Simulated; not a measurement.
The structure below was handed to an optimiser as a first guess. Diboron tetrafluoride (intended: SMILES FB(F)B(F)F), all coordinates scaled by 0.88.

```xyz
6

F     -1.3699    -0.9150     0.4247
B     -0.7542    -0.0506    -0.0366
F     -1.4198     0.7354    -0.5647
B      0.7538     0.0480     0.0385
F      1.4736    -0.7310    -0.4266
F      1.3164     0.9133     0.5648
```
Charge 0, spin multiplicity 1.

Method: B3LYP (VWN5)/def2-TZVP, restricted.

After 24 energy evaluations the energy has fallen by 108.4 kcal/mol and the intended bonds are there. The end point (D2d): very flat minimum (lowest mode 12 cm⁻¹; its symmetry is not resolved).

Final geometry:
Distances (Å): F1–B2 1.323, B2–F3 1.322, B2–B4 1.720, B4–F5 1.323, B4–F6 1.322; angles (°): F1–B2–F3 116.9, F1–B2–B4 121.5, F3–B2–B4 121.6, B2–B4–F5 121.6, B2–B4–F6 121.6, F5–B4–F6 116.9.

Bonds are judged by distance (1.2 times the sum of covalent radii, 1.32 for bridging hydrogen, 1.5 where pieces are held stiffly; atoms across a flat four-ring of two O, N, S or halogen bridges, and doubly bridged s-block atoms, are not joined).
